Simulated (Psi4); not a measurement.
H₆Al₂O₄, singlet, at the geometry of the source list; MP2/STO-3G run with Psi4.

Psi4 was given this input:
```
memory 2 GB

molecule mol {
0 1
Al    1.266300   -0.061900   -0.022200
Al   -1.271500    0.060800    0.027000
H    -0.057300    1.227500    0.023900
O     2.015800   -0.002900    1.430800
H     2.377700    0.039300    2.300900
O     1.953600    0.017400   -1.505100
H     2.259000    0.035900   -2.398000
H     0.053000   -1.223800   -0.006600
O    -1.977700   -0.035400    1.499800
H    -2.267600   -0.076500    2.397300
O    -2.010000    0.016000   -1.432300
H    -2.341300    0.003600   -2.315500
}

set {
  basis sto-3g
  reference rhf
}

energy('mp2')
print_variables()
```

Problem. Write the output that Psi4 gives for this input, abridged.

Solution. 
```
    SCF Algorithm Type (re)set to DF.

   => Loading Basis Set <=

    Name: STO-3G
    Role: ORBITAL
    Keyword: BASIS

         ---------------------------------------------------------
                                   SCF
               by Justin Turney, Rob Parrish, Andy Simmonett
                          and Daniel G. A. Smith
                              RHF Reference
         ---------------------------------------------------------

  ==> Geometry <==

    Molecular point group: c1
    Full point group: C1

    Geometry (in Angstrom), charge = 0, multiplicity = 1:

       Center              X                  Y                   Z               Mass
    ------------   -----------------  -----------------  -----------------  -----------------
         AL           1.269601299195    -0.061077287827    -0.022383576686    26.981538530000
         AL          -1.268198700805     0.061622712173     0.026816423314    26.981538530000
         H           -0.053998700805     1.228322712173     0.023716423314     1.007825032230
         O            2.019101299195    -0.002077287827     1.430616423314    15.994914619570
         H            2.381001299195     0.040122712173     2.300716423314     1.007825032230
         O            1.956901299195     0.018222712173    -1.505283576686    15.994914619570
         H            2.262301299195     0.036722712173    -2.398183576686     1.007825032230
         H            0.056301299195    -1.222977287827    -0.006783576686     1.007825032230
         O           -1.974398700805    -0.034577287827     1.499616423314    15.994914619570
         H           -2.264298700805    -0.075677287827     2.397116423314     1.007825032230
         O           -2.006698700805     0.016822712173    -1.432483576686    15.994914619570
         H           -2.337998700805     0.004422712173    -2.315683576686     1.007825032230

  Running in c1 symmetry.

  Rotational constants: A =      0.10323  B =      0.04619  C =      0.03230 [cm^-1]
  Rotational constants: A =   3094.80874  B =   1384.65497  C =    968.46259 [MHz]
  Nuclear repulsion =  361.328572637017317

  Charge       = 0
  Multiplicity = 1
  Electrons    = 64
  Nalpha       = 32
  Nbeta        = 32

  ==> Algorithm <==

  SCF Algorithm Type is DF.
  DIIS enabled.
  MOM disabled.
  Fractional occupation disabled.
  Guess Type is SAD.
  Energy threshold   = 1.00e-08
  Density threshold  = 1.00e-08
  Integral threshold = 1.00e-12

  ==> Primary Basis <==

  Basis Set: STO-3G
    Blend: STO-3G
    Number of shells: 28
    Number of basis functions: 44
    Number of Cartesian functions: 44
    Spherical Harmonics?: true
    Max angular momentum: 1

   => Loading Basis Set <=

    Name: (STO-3G AUX)
    Role: JKFIT
    Keyword: DF_BASIS_SCF

  ==> Integral Setup <==

  SCF_SUBTYPE=INCORE selected. In-core MEM_DF algorithm will be used.
  Using in-core AOs.

  ==> MemDFJK: Density-Fitted J/K Matrices <==

    J tasked:                   Yes
    K tasked:                   Yes
    wK tasked:                   No
    Algorithm:                 Core
    Schwarz Cutoff:           1E-12
    Mask sparsity (%):       5.6818
    Fitting Condition:        1E-10

   => Auxiliary Basis Set <=

  Basis Set: (STO-3G AUX)
    Blend: DEF2-UNIVERSAL-JKFIT
    Number of shells: 212
    Number of basis functions: 672
    Number of Cartesian functions: 802
    Spherical Harmonics?: true
    Max angular momentum: 4

  Minimum eigenvalue in the overlap matrix is 3.0906762810E-01.
  Reciprocal condition number of the overlap matrix is 1.4326643583E-01.
    Using symmetric orthogonalization.

  ==> Pre-Iterations <==

  SCF Guess: Superposition of Atomic Densities via on-the-fly atomic UHF (no occupation information).

   -------------------------
    Irrep   Nso     Nmo
   -------------------------
     A         44      44
   -------------------------
    Total      44      44
   -------------------------

  ==> Iterations <==

                           Total Energy        Delta E     RMS |[F,P]|

   @DF-RHF iter SAD:  -772.58939457061308   -7.72589e+02   0.00000e+00
   @DF-RHF iter   1:  -776.69298076737323   -4.10359e+00   1.19981e-02 ADIIS/DIIS
   @DF-RHF iter   2:  -776.87906663044089   -1.86086e-01   2.39234e-03 ADIIS/DIIS
   @DF-RHF iter   3:  -776.88661471897558   -7.54809e-03   4.32984e-04 ADIIS/DIIS
   @DF-RHF iter   4:  -776.88695074726854   -3.36028e-04   3.96528e-05 DIIS
   @DF-RHF iter   5:  -776.88695418194720   -3.43468e-06   6.88453e-06 DIIS
   @DF-RHF iter   6:  -776.88695434296517   -1.61018e-07   1.69458e-06 DIIS
   @DF-RHF iter   7:  -776.88695435457612   -1.16110e-08   2.92296e-07 DIIS
   @DF-RHF iter   8:  -776.88695435491127   -3.35149e-10   6.02836e-08 DIIS
   @DF-RHF iter   9:  -776.88695435492400   -1.27329e-11   1.24828e-08 DIIS
   @DF-RHF iter  10:  -776.88695435492400    0.00000e+00   2.28464e-09 DIIS
  Energy and wave function converged.

  ==> Post-Iterations <==

    Orbital Energies [Eh]
    ---------------------

    Doubly Occupied:

       1A    -57.852244     2A    -57.852171     3A    -20.055876
       4A    -20.055167     5A    -20.054925     6A    -20.054862
       7A     -4.767253     8A     -4.766895     9A     -2.999976
      10A     -2.999035    11A     -2.998732    12A     -2.998608
      13A     -2.998233    14A     -2.997087    15A     -1.151906
      16A     -1.150450    17A     -1.139259    18A     -1.138625
      19A     -0.632157    20A     -0.578065    21A     -0.527876
      22A     -0.523913    23A     -0.492226    24A     -0.419349
      25A     -0.335053    26A     -0.322433    27A     -0.302815
      28A     -0.299267    29A     -0.294566    30A     -0.292046
      31A     -0.291525    32A     -0.275431

    Virtual:

      33A      0.337516    34A      0.413520    35A      0.466937
      36A      0.559700    37A      0.574653    38A      0.620927
      39A      0.657073    40A      0.677068    41A      0.877578
      42A      0.886644    43A      0.895521    44A      1.026692

    Final Occupation by Irrep:
              A
    DOCC [    32 ]
    NA   [    32 ]
    NB   [    32 ]

  @DF-RHF Final Energy:  -776.88695435492400

   => Energetics <=

    Nuclear Repulsion Energy =            361.3285726370173165
    One-Electron Energy =               -1809.1950015193285708
    Two-Electron Energy =                 670.9794745273873104
    Total Energy =                       -776.8869543549240007

Computation Completed

Properties will be evaluated at   0.000000,   0.000000,   0.000000 [a0]

Properties computed using the SCF density matrix

 Multipole Moments:

 ------------------------------------------------------------------------------------
     Multipole            Electronic (a.u.)      Nuclear  (a.u.)        Total (a.u.)
 ------------------------------------------------------------------------------------

 L = 1.  Multiply by 2.5417464519 to convert [e a0] to [Debye]
 Dipole X            :         -0.0075965            0.0392745            0.0316779
 Dipole Y            :         -0.0068006            0.0097389            0.0029383
 Dipole Z            :          0.0056569           -0.0033050            0.0023519
 Magnitude           :                                                    0.0319007

 ------------------------------------------------------------------------------------

  //>>>>>>>>>>>>>>>>>>>>>>>>>>>>>>>>>>>//
  //               DFMP2               //
  //<<<<<<<<<<<<<<<<<<<<<<<<<<<<<<<<<<<//

   => Loading Basis Set <=

    Name: (STO-3G AUX)
    Role: RIFIT
    Keyword: DF_BASIS_MP2

	 --------------------------------------------------------
	                          DF-MP2
	      2nd-Order Density-Fitted Moller-Plesset Theory

	        Rob Parrish, Justin Turney, Andy Simmonett,
	           Ed Hohenstein, and C. David Sherrill
	 --------------------------------------------------------

   => Auxiliary Basis Set <=

  Basis Set: (STO-3G AUX)
    Blend: DEF2-SVP-RI
    Number of shells: 140
    Number of basis functions: 400
    Number of Cartesian functions: 456
    Spherical Harmonics?: true
    Max angular momentum: 3

	 --------------------------------------------------------
	                 NBF =    44, NAUX =   400
	 --------------------------------------------------------
	   CLASS    FOCC     OCC    AOCC    AVIR     VIR    FVIR
	   PAIRS       0      32      32      12      12       0
	 --------------------------------------------------------

	-----------------------------------------------------------
	 ==================> DF-MP2 Energies <====================
	-----------------------------------------------------------
	 Reference Energy          =    -776.8869543549240007 [Eh]
	 Singles Energy            =      -0.0000000000000000 [Eh]
	 Same-Spin Energy          =      -0.0328461529871155 [Eh]
	 Opposite-Spin Energy      =      -0.1494882449165219 [Eh]
	 Correlation Energy        =      -0.1823343979036375 [Eh]
	 Total Energy              =    -777.0692887528276742 [Eh]
	-----------------------------------------------------------
	 ================> DF-SCS-MP2 Energies <==================
	-----------------------------------------------------------
	 SCS Same-Spin Scale       =       0.3333333333333333 [-]
	 SCS Opposite-Spin Scale   =       1.2000000000000000 [-]
	 SCS Same-Spin Energy      =      -0.0109487176623718 [Eh]
	 SCS Opposite-Spin Energy  =      -0.1793858938998263 [Eh]
	 SCS Correlation Energy    =      -0.1903346115621982 [Eh]
	 SCS Total Energy          =    -777.0772889664862078 [Eh]
	-----------------------------------------------------------

  Variable Map:
  ----------------------------------------------------------------------------
  "CURRENT CORRELATION ENERGY"           =>      -0.182334397904
  "CURRENT ENERGY"                       =>    -777.069288752828
  "CURRENT REFERENCE ENERGY"             =>    -776.886954354924
  "CUSTOM SCS-MP2 CORRELATION ENERGY"    =>      -0.190334611562
  "CUSTOM SCS-MP2 TOTAL ENERGY"          =>    -777.077288966486
  "DD SOLVATION ENERGY"                  =>       0.000000000000
  "HF KINETIC ENERGY"                    =>     769.064269206561
  "HF POTENTIAL ENERGY"                  =>   -1545.951223561485
  "HF TOTAL ENERGY"                      =>    -776.886954354924
  "HF VIRIAL RATIO"                      =>       2.010171692356
  "MP2 CORRELATION ENERGY"               =>      -0.182334397904
  "MP2 DOUBLES ENERGY"                   =>      -0.182334397904
  "MP2 OPPOSITE-SPIN CORRELATION ENERGY" =>      -0.149488244917
  "MP2 SAME-SPIN CORRELATION ENERGY"     =>      -0.032846152987
  "MP2 SINGLES ENERGY"                   =>      -0.000000000000
  "MP2 TOTAL ENERGY"                     =>    -777.069288752828
  "NUCLEAR REPULSION ENERGY"             =>     361.328572637017
  "ONE-ELECTRON ENERGY"                  =>   -1809.195001519329
  "PCM POLARIZATION ENERGY"              =>       0.000000000000
  "PE ENERGY"                            =>       0.000000000000
  "SCF ITERATION ENERGY"                 =>    -776.886954354924
  "SCF ITERATIONS"                       =>      10.000000000000
  "SCF TOTAL ENERGY"                     =>    -776.886954354924
  "SCS-MP2 CORRELATION ENERGY"           =>      -0.190334611562
  "SCS-MP2 TOTAL ENERGY"                 =>    -777.077288966486
  "TWO-ELECTRON ENERGY"                  =>     670.979474527387

  Array Variable Map:
  ----------------------------------------------------------------------------
  "CURRENT DIPOLE"                       =>       0.031677912379 ... 0.002351935840 1 by 3
  "SCF DIPOLE"                           =>       0.031677912379 ... 0.002351935840 1 by 3
  "SCF TOTAL ENERGIES"                   =>    -772.589394570613 ... -776.886954354924 1 by 11
```
